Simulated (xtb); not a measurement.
Relaxation of C2H10OSi2 (intended: SMILES C[SiH2][Si@@H](C)O; force-field geometry of the drawing). Method: GFN2-xTB as run in xtb.

```bash
xtb start.xyz --gfn 2 --chrg 0 --uhf 0 --ohess vtight --cycles 600 --iterations 500
```

```xyz
15

C      0.393996     1.545763    -1.406114
Si    -0.410678    -0.137006    -1.351481
Si    -0.585463    -0.797771     0.773904
C      1.116972    -0.874968     1.534130
O     -1.549290     0.323281     1.645256
H      0.476187     1.881724    -2.460027
H      1.406244     1.485735    -0.956494
H     -0.222949     2.268511    -0.833650
H     -1.750359    -0.060763    -1.951989
H      0.413940    -1.099310    -2.096611
H     -1.206941    -2.129361     0.825703
H      1.743205    -1.592053     0.964888
H      1.035883    -1.209699     2.588556
H      1.582851     0.131269     1.499890
H     -2.443528     0.264492     1.224010
```

Output:

```
   -------------------------------------------------
          |                Calculation Setup                |
           -------------------------------------------------

          program call               : xtb start.xyz --gfn 2 --chrg 0 --uhf 0 --ohess vtight --cycles 600 --iterations 500
          coordinate file            : start.xyz


           -------------------------------------------------
          |                 G F N 2 - x T B                 |
           -------------------------------------------------

        Reference                      10.1021/acs.jctc.8b01176
      * Hamiltonian:
        H0-scaling (s, p, d)           1.850000    2.230000    2.230000
        zeta-weighting                 0.500000
      * Dispersion:
        s8                             2.700000
        a1                             0.520000
        a2                             5.000000
        s9                             5.000000
      * Repulsion:
        kExp                           1.500000    1.000000
        rExp                           1.000000
      * Coulomb:
        alpha                          2.000000
        third order                    shell-resolved
        anisotropic                    true
        a3                             3.000000
        a5                             4.000000
        cn-shift                       1.200000
        cn-exp                         4.000000
        max-rad                        5.000000


          ...................................................
          :                      SETUP                      :
          :.................................................:
          :  # basis functions                  42          :
          :  # atomic orbitals                  40          :
          :  # shells                           22          :
          :  # electrons                        32          :
          :  max. iterations                   500          :
          :  Hamiltonian                  GFN2-xTB          :
          :  restarted?                      false          :
          :  GBSA solvation                  false          :
          :  PC potential                    false          :
          :  electronic temp.          300.0000000     K    :
          :  accuracy                    1.0000000          :
          :  -> integral cutoff          0.2500000E+02      :
          :  -> integral neglect         0.1000000E-07      :
          :  -> SCF convergence          0.1000000E-05 Eh   :
          :  -> wf. convergence          0.1000000E-03 e    :
          :  Broyden damping             0.4000000          :
          :  net charge                          0          :
          :  unpaired electrons                  0          :
          ...................................................

 iter      E             dE          RMSdq      gap      omega  full diag
   1    -16.9966998 -0.169967E+02  0.527E+00    4.87       0.0  T
   2    -17.0835919 -0.868920E-01  0.267E+00    4.39       1.0  T
   3    -17.0869522 -0.336036E-02  0.192E+00    4.49       1.0  T
   4    -17.0882949 -0.134264E-02  0.744E-01    4.51       1.0  T
   5    -17.0890825 -0.787650E-03  0.429E-01    4.49       1.0  T
   6    -17.0894606 -0.378068E-03  0.220E-01    4.50       1.0  T
   7    -17.0895258 -0.651653E-04  0.783E-02    4.48       1.0  T
   8    -17.0895332 -0.743543E-05  0.249E-02    4.48       1.0  T
   9    -17.0895334 -0.186702E-06  0.120E-02    4.48       2.2  T
  10    -17.0895335 -0.839241E-07  0.584E-03    4.48       4.4  T
  11    -17.0895335 -0.483994E-08  0.269E-03    4.48       9.6  T
  12    -17.0895335 -0.149657E-07  0.105E-03    4.48      24.7  T
  13    -17.0895335 -0.279725E-08  0.448E-04    4.48      57.6  T
  14    -17.0895335 -0.205922E-09  0.138E-04    4.48     187.2  T

   *** convergence criteria satisfied after 14 iterations ***

         #    Occupation            Energy/Eh            Energy/eV
      -------------------------------------------------------------
         1        2.0000           -0.7802040             -21.2304
       ...           ...                  ...                  ...
        10        2.0000           -0.4633363             -12.6080
        11        2.0000           -0.4580975             -12.4655
        12        2.0000           -0.4552559             -12.3881
        13        2.0000           -0.4246655             -11.5557
        14        2.0000           -0.4101654             -11.1612
        15        2.0000           -0.4030276             -10.9669
        16        2.0000           -0.3529611              -9.6046 (HOMO)
        17                         -0.1883279              -5.1247 (LUMO)
        18                         -0.1817866              -4.9467
        19                         -0.1560918              -4.2475
        20                         -0.1292856              -3.5180
        21                         -0.1214051              -3.3036
[...]

     #   Z          #   Z                                           value/Å
     1   6 C        2  14 Si                                      1.8996142
     2  14 Si       3  14 Si                                      2.3122320 (max)
     3  14 Si       4   6 C                                       1.8978704
     3  14 Si       5   8 O                                       1.6360818
     1   6 C        6   1 H                                       1.0858685
     1   6 C        7   1 H                                       1.0865588
     1   6 C        8   1 H                                       1.0866121
     2  14 Si       9   1 H                                       1.4751519
     2  14 Si      10   1 H                                       1.4757919
     3  14 Si      11   1 H                                       1.4769096
     4   6 C       12   1 H                                       1.0859575
     4   6 C       13   1 H                                       1.0857948
     4   6 C       14   1 H                                       1.0863129
     5   8 O       15   1 H                                       0.9516508 (min)

 * 6 distinct bonds (by element types)

   Z      Z             #   av. dist./Å        max./Å        min./Å
   1 H    6 C           6     1.0861841     1.0866121     1.0857948
   1 H    8 O           1     0.9516508     0.9516508     0.9516508
   1 H   14 Si          3     1.4759511     1.4769096     1.4751519
   6 C   14 Si          2     1.8987423     1.8996142     1.8978704
   8 O   14 Si          1     1.6360818     1.6360818     1.6360818
  14 Si  14 Si          1     2.3122320     2.3122320     2.3122320
Molecule has no symmetry elements
It seems to be the C1 point group

           -------------------------------------------------
          |               Frequency Printout                |
           -------------------------------------------------
 projected vibrational frequencies (cm⁻¹)
eigval :       -0.00    -0.00    -0.00    -0.00     0.00     0.00
eigval :       13.00    96.01   107.87   133.04   174.66   186.15
eigval :      223.38   257.93   393.80   440.15   560.57   625.21
eigval :      654.51   690.91   730.04   748.95   778.25   812.35
eigval :      816.42   819.63   825.95   847.11   883.58  1372.20
eigval :     1375.08  1489.61  1491.14  1494.60  1496.70  2115.15
eigval :     2145.50  2160.52  3030.10  3032.54  3034.59  3039.85
eigval :     3040.38  3042.25  3692.02
 reduced masses (amu)
   1: 18.25   2: 13.95   3: 18.05   4: 15.79   5: 20.25   6: 15.03   7: 11.86   8:  9.84
   9:  1.65  10:  2.38  11: 16.60  12: 16.43  13: 14.34  14:  2.76  15:  7.01  16: 21.96
  17:  1.21  18:  1.94  19:  2.05  20:  3.55  21: 10.46  22: 15.19  23:  8.43  24:  3.43
  25:  4.66  26:  3.82  27:  4.38  28:  5.79  29: 17.40  30:  3.07  31:  3.07  32:  1.60
  33:  1.59  34:  1.60  35:  1.60  36:  1.84  37:  2.05  38:  1.67  39:  1.95  40:  1.71
  41:  1.88  42:  1.68  43:  1.80  44:  1.34  45:  1.88
 IR intensities (km·mol⁻¹)
   1:  0.05   2:  0.09   3:  0.01   4:  0.00   5:  0.00   6:  0.07   7:  0.43   8:  2.27
   9:  0.47  10:  1.04  11:  5.54  12:  3.28  13:  4.40  14:112.40  15: 28.35  16:  0.79
  17:  4.20  18:186.75  19:321.83  20: 57.81  21: 32.52  22: 94.16  23: 79.00  24: 99.83
  25:489.99  26: 13.13  27:114.06  28: 20.56  29:227.77  30:  2.55  31: 10.52  32:  0.30
  33:  0.42  34:  0.10  35:  0.87  36:166.01  37:671.64  38:254.27  39: 31.51  40: 39.85
  41: 34.98  42: 43.95  43: 11.25  44:  8.37  45: 10.83
 Raman intensities (Ä⁴*amu⁻¹)
   1:  0.00   2:  0.00   3:  0.00   4:  0.00   5:  0.00   6:  0.00   7:  0.00   8:  0.00
   9:  0.00  10:  0.00  11:  0.00  12:  0.00  13:  0.00  14:  0.00  15:  0.00  16:  0.00
  17:  0.00  18:  0.00  19:  0.00  20:  0.00  21:  0.00  22:  0.00  23:  0.00  24:  0.00
  25:  0.00  26:  0.00  27:  0.00  28:  0.00  29:  0.00  30:  0.00  31:  0.00  32:  0.00
  33:  0.00  34:  0.00  35:  0.00  36:  0.00  37:  0.00  38:  0.00  39:  0.00  40:  0.00
  41:  0.00  42:  0.00  43:  0.00  44:  0.00  45:  0.00
 output can be read by thermo (or use thermo option).
 writing <g98.out> molden fake output.
 recommended (thermochemical) frequency scaling factor: 1.0
           -------------------------------------------------
          |             Thermodynamic Functions             |
           -------------------------------------------------

c1  symmetry found (for desy threshold:  0.10E+00) used in thermo

          ...................................................
          :                      SETUP                      :
          :.................................................:
          :  # frequencies                          39      :
          :  # imaginary freq.                       0      :
          :  linear?                             false      :
          :  only rotor calc.                    false      :
          :  symmetry                               c1      :
          :  rotational number                       1      :
          :  scaling factor                  1.0000000      :
          :  rotor cutoff                   50.0000000 cm⁻¹ :
          :  imag. cutoff                  -20.0000000 cm⁻¹ :
          :.................................................:

    mode    ω/cm⁻¹     T·S(HO)/kcal·mol⁻¹    T·S(FR)/kcal·mol⁻¹   T·S(vib)
   ------------------------------------------------------------------------
       1     13.00    -2.23296 (  0.46%)    -1.45404 ( 99.54%)    -1.45758
       2     96.01    -1.05360 ( 93.15%)    -0.86307 (  6.85%)    -1.04054
       3    107.87    -0.98595 ( 95.59%)    -0.82859 (  4.41%)    -0.97900
       4    133.04    -0.86513 ( 98.04%)    -0.76650 (  1.96%)    -0.86320
       5    174.66    -0.71100 ( 99.33%)    -0.68589 (  0.67%)    -0.71083
       6    186.15    -0.67557 ( 99.48%)    -0.66703 (  0.52%)    -0.67553
       7    223.38    -0.57588 ( 99.75%)    -0.61303 (  0.25%)    -0.57597
       8    257.93    -0.49962 ( 99.86%)    -0.57044 (  0.14%)    -0.49972
   ------------------------------------------------------------------------

   temp. (K)  partition function   enthalpy   heat capacity  entropy
                                   cal/mol     cal/K/mol   cal/K/mol   J/K/mol
 298.15  VIB  0.288E+04             4477.669     27.030     28.176
         ROT  0.261E+06              888.752      2.981     27.769
         INT  0.753E+09             5366.421     30.011     55.945
         TR   0.106E+28             1481.254      4.968     39.881
         TOT                        6847.6754    34.9788    95.8261   400.9365

       T/K    H(0)-H(T)+PV         H(T)/Eh          T*S/Eh         G(T)/Eh
   ------------------------------------------------------------------------
    298.15    0.109125E-01    0.122250E+00    0.455301E-01    0.767202E-01
   ------------------------------------------------------------------------

         :::::::::::::::::::::::::::::::::::::::::::::::::::::
         ::                  THERMODYNAMIC                  ::
         :::::::::::::::::::::::::::::::::::::::::::::::::::::
         :: total free energy         -16.852802706858 Eh   ::
         ::.................................................::
         :: total energy              -16.929522953135 Eh   ::
         :: zero point energy           0.111337869519 Eh   ::
         :: G(RRHO) w/o ZPVE           -0.034617623242 Eh   ::
         :: G(RRHO) contrib.            0.076720246277 Eh   ::
         :::::::::::::::::::::::::::::::::::::::::::::::::::::

optimized geometry written to: xtbopt.xyz


           -------------------------------------------------
          | TOTAL ENERGY              -16.929522953135 Eh   |
          | TOTAL ENTHALPY            -16.807272618226 Eh   |
          | TOTAL FREE ENERGY         -16.852802706858 Eh   |
          | GRADIENT NORM               0.000180954861 Eh/α |
          | HOMO-LUMO GAP               4.474990642005 eV   |
           -------------------------------------------------
```

Convergence was not reached. Cause: the optimiser ran out of steps.
